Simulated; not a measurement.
Polarisability of the uranium ion U+, [Rn] 5f3 7s2, at imaginary frequency. Calculated with a radial shooting solver on a logarithmic mesh with Libxc functionals: scalar-relativistic Kohn-Sham, LB94 model potential, spin-polarised, spherical densities, finite nucleus; open shells are filled with parallel spins first (spin-orbit coupling, left out, can overturn this in heavy ions); Fermi nuclear charge, rms radius 5.8571 fm. Response by self-consistent Sternheimer equations with the Hartree and adiabatic LDA kernel, the relativistic mass of each level held fixed and spin-orbit coupling left out.

| w (hartree) | alpha1(iw) (bohr^3) |
|---|---|
| 0.00266 | 66.81 |
| 0.0143 | 66.52 |
| 0.0360 | 64.95 |
| 0.0697 | 60.41 |
| 0.118 | 51.53 |
| 0.186 | 39.42 |
| 0.280 | 27.52 |
| 0.413 | 18.37 |
| 0.605 | 12.16 |
| 0.892 | 7.956 |
| 1.35 | 4.944 |
| 2.12 | 2.782 |
| 3.59 | 1.345 |
| 6.94 | 0.4992 |
| 17.5 | 0.1122 |

Static values: alpha1 = 66.82 bohr^3 (9.901 angstrom^3; uncoupled 125.0).

The run behind this took 4.5 s of wall time on one thread (processor not recorded).
